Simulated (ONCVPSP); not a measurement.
# Plane-wave convergence, ONCV potential for lanthanum

* Element: lanthanum (La)
* Generator: ONCVPSP 4.0.1
* Type: optimised norm-conserving Vanderbilt (ONCV)
* Functional: PBE
* Relativity: scalar-relativistic
* Frozen core: [Kr] 4d10
* Valence charge: 11
* Reference configuration: 5s2 5p6 5d1 6s2
* Partial waves: 5s+6s: rc 2.15 bohr, ncon 4, nbas 9, qcut 4.6 1/bohr, 2 projectors; 5p: rc 1.75 bohr, ncon 4, nbas 7, qcut 4 1/bohr, 2 projectors, debl 2.9 Ha; 5d: rc 3.95 bohr, ncon 4, nbas 8, qcut 4.4 1/bohr, 2 projectors, debl 1.4 Ha; f scattering state at 0.41 Ha: rc 4.00 bohr, ncon 4, nbas 7, qcut 2.9 1/bohr, 2 projectors, debl 0.4 Ha
* Local potential: polynomial inside 1.55 bohr (lpopt 5, dvloc0 1 Ha)
* Core correction: Teter function, fcfact 5.75, rcfact 1.55

In the f channel the program set the typed energies aside and used -0.160, 0.240 Ha.

Problem. For each optimised wave give the share of its norm inside rc, the residual kinetic energy above qcut (Ha) and the cutoffs (Ha) for errors of 10, 1, 0.1 and 0.01 mHa per electron.

Solution.

```json
{"wave": "5s", "norm inside rc": "0.878", "residual KE": "1.4e-04", "10 mHa": "6.7", "1 mHa": "8.9", "0.1 mHa": "12.7", "0.01 mHa": "48.8"}
{"wave": "6s", "norm inside rc": "0.047", "residual KE": "6.2e-05", "10 mHa": "5.0", "1 mHa": "8.1", "0.1 mHa": "10.2", "0.01 mHa": "20.7"}
{"wave": "5p", "norm inside rc": "0.512", "residual KE": "1.2e-02", "10 mHa": "8.7", "1 mHa": "37.4", "0.1 mHa": "46.9", "0.01 mHa": "58.0"}
{"wave": "p projector 2", "norm inside rc": "0.089", "residual KE": "2.2e-02", "10 mHa": "9.7", "1 mHa": "23.1", "0.1 mHa": "43.9", "0.01 mHa": "67.3"}
{"wave": "5d", "norm inside rc": "0.801", "residual KE": "4.5e-09", "10 mHa": "3.9", "1 mHa": "5.3", "0.1 mHa": "6.4", "0.01 mHa": "7.4"}
{"wave": "d projector 2", "norm inside rc": "0.249", "residual KE": "2.5e-07", "10 mHa": "4.9", "1 mHa": "6.3", "0.1 mHa": "7.4", "0.01 mHa": "8.4"}
{"wave": "f projector 1", "norm inside rc": "0.994", "residual KE": "5.3e-02", "10 mHa": "10.2", "1 mHa": "13.0", "0.1 mHa": "16.9", "0.01 mHa": "26.8"}
{"wave": "f projector 2", "norm inside rc": "0.246", "residual KE": "6.1e-02", "10 mHa": "7.6", "1 mHa": "15.3", "0.1 mHa": "17.2", "0.01 mHa": "22.2"}
```

The occupied waves need 37 Ha and 47 Ha for 1 and 0.1 mHa. Note: ghosts flagged at negative energy: d at -73.3 eV; GHOST(+) flagged for s at 56.6 eV. A true bound ghost makes a file unfit for plane-wave use.

Time and hardware: the ONCVPSP run behind this took 5.4 s of wall time on one thread (processor not recorded).
